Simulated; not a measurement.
A set of 12 reactions (redistribution), with CCSD(T)/CBS values in kJ/mol:

```
                                                                                           reaction      ΔE
                                            `OC(F)[SiH2]Br` + `BC(B)C` → `B[SiH2]C(O)F` + `BC(C)Br`   153.5
  `[F][Ti]([F])([F])[SH]` + `[OH][Al]([OH])[SeH]` → `[OH][Ti]([F])([F])[SH]` + `[OH][Al]([F])[SeH]`   -19.9
                 `CN(C)[Si](O)(O)O` + `C=[CH][AlH][OH]` → `CN(C)[SiH](O)O` + `C=[CH][Al]([OH])[OH]`   -26.2
                                                      `B[AsH2]` + `B/C=N\BF` → `FB[AsH2]` + `BC=NB`   -23.8
              `[SiH3][SiH2][SnH3]` + `C[SiH2][SiH](O)O` → `C[SiH2][SnH3]` + `O[SiH](O)[SiH2][SiH3]`    -3.7
                                      `CO[SiH2]O[SiH](O)F` + `BC#N` → `CO[SiH2]C#N` + `BO[SiH](O)F`     5.1
                 `O[SiH](F)[SiH2]F` + `O[SiH2]S[SiH2]F` → `O[Si@H](F)[Si@H](O)F` + `F[SiH2]S[SiH3]`    -6.8
                                `NCO[SiH](O)F` + `[SiH3]CC=[Se]` → `O[SiH](F)C[SiH3]` + `NCOC=[Se]`    82.7
                                  `CB(C)[SiH2]N` + `Cl[CH2][SnH3]` → `N[SiH2]CCl` + `C[B](C)[SnH3]`   -50.3
                            `[CH3][SbH][CH2]O` + `C[SiH](S)Cl` → `[CH3][SbH][CH3]` + `OC[SiH](S)Cl`     6.7
                                                `ClB(Cl)Br` + `BCC(F)Cl` → `ClB(Cl)Cl` + `BCC(F)Br`   -10.4
`[NH]=[W](=[NH])([F])[F]` + `[CH3][Y]([Cl])[Cl]` → `[CH3][W](=[NH])(=[NH])[F]` + `[F][Y]([Cl])[Cl]`  -134.0
```

Computed with an electronic-structure code on PBE0-D4/def2-TZVP structures; ΔE is electronic, products minus reactants. CBS: MP2 limit from def2 TZ/QZ plus the TZ coupled-cluster correction, frozen cores. This one scheme is used for every species. DFT in def2-TZVPP. B3LYP here is the variant with VWN-RPA as its local correlation; programs differ in this. def2 core potentials past Kr. For As, Br, Sb, Se, Sn, Ti, W, Y outer-core shells are correlated without core-valence functions, which leaves a few kJ/mol of doubt a bond. Scalar relativity is left out up to krypton. Each species was taken in one conformer, which may not be the lowest. Close contacts that the SMILES don't draw, and that count in the energies: Br···B 2.28 Å in `BC(C)Br`; N···B 1.97 Å in `B/C=N\BF`.

Task: Give the mean, mean absolute and largest difference (level minus CCSD(T)/CBS, kJ/mol) for: PBE-D4, r2SCAN-D4, PBE0-D4, B3LYP-D4, B2PLYP, r2SCAN, B3LYP, HF/def2-TZVPP, MP2/def2-TZVPP, HF/def2-QZVPP, MP2/def2-QZVPP, SCS-MP2/def2-QZVPP, MP2/CBS(def2), CCSD/CBS(def2). (An estimate is asked.)

Result: the program gave:
```json
{"level": "PBE-D4", "mean": "-1.9", "mean absolute": "7.1", "largest": "-23.7"}
{"level": "r2SCAN-D4", "mean": "0.8", "mean absolute": "4.8", "largest": "-15.5"}
{"level": "PBE0-D4", "mean": "-0.1", "mean absolute": "4.1", "largest": "-15.3"}
{"level": "B3LYP-D4", "mean": "-0.6", "mean absolute": "3.8", "largest": "-12.2"}
{"level": "B2PLYP", "mean": "-0.2", "mean absolute": "2.9", "largest": "7.4"}
{"level": "r2SCAN", "mean": "0.7", "mean absolute": "4.8", "largest": "-15.5"}
{"level": "B3LYP", "mean": "-0.8", "mean absolute": "4.8", "largest": "-14.4"}
{"level": "HF/def2-TZVPP", "mean": "3.1", "mean absolute": "6.3", "largest": "20.2"}
{"level": "MP2/def2-TZVPP", "mean": "0.4", "mean absolute": "2.0", "largest": "8.1"}
{"level": "HF/def2-QZVPP", "mean": "3.1", "mean absolute": "6.2", "largest": "21.6"}
{"level": "MP2/def2-QZVPP", "mean": "0.4", "mean absolute": "2.6", "largest": "7.9"}
{"level": "SCS-MP2/def2-QZVPP", "mean": "0.5", "mean absolute": "1.9", "largest": "5.3"}
{"level": "MP2/CBS(def2)", "mean": "0.3", "mean absolute": "3.0", "largest": "9.1"}
{"level": "CCSD/CBS(def2)", "mean": "0.5", "mean absolute": "1.3", "largest": "4.9"}
```

The largest T1 diagnostic in the set is 0.025, for `[F][Ti]([F])([F])[SH]` (customary mark 0.02).

CCSD(T)/CBS is a level of theory with its own doubt, and the functionals carry their triple-zeta basis error, so these figures describe this set and don't rank the functionals.

Wall-clock times of runs on species here (4 to 16 atoms): PBE-D4/def2-TZVPP single point (48 runs), 0.75 to 11 s each on 2 to 4 threads, plus one NVIDIA H100 GPU for 4 of the runs; B3LYP-D4/def2-TZVPP single point (48 runs), 1 to 18 s each on 2 to 4 threads, plus one NVIDIA H100 GPU for 4 of the runs; r2SCAN-D4/def2-TZVPP single point (48 runs), 1.5 to 16 s each on 2 to 4 threads, plus one NVIDIA H100 GPU for 4 of the runs; MP2/def2-QZVPP single point (44 runs), 2.5 to 55 s each on 2 to 4 threads, plus one NVIDIA H100 GPU for 4 of the runs; PBE0-D4/def2-TZVP relaxation (48 runs), 5.5 s to 2 min each on 2 to 4 threads, plus one NVIDIA H100 GPU for 5 of the runs; PBE0-D4/def2-TZVP vibrational analysis (31 runs), 11 s to 8.5 min each on 2 to 4 threads, plus one NVIDIA H100 GPU for one of the runs. They ran on various AMD EPYC, Arm Neoverse and Intel Xeon processors (where recorded). Some hosts and some GPUs were shared, and the program was a development build.
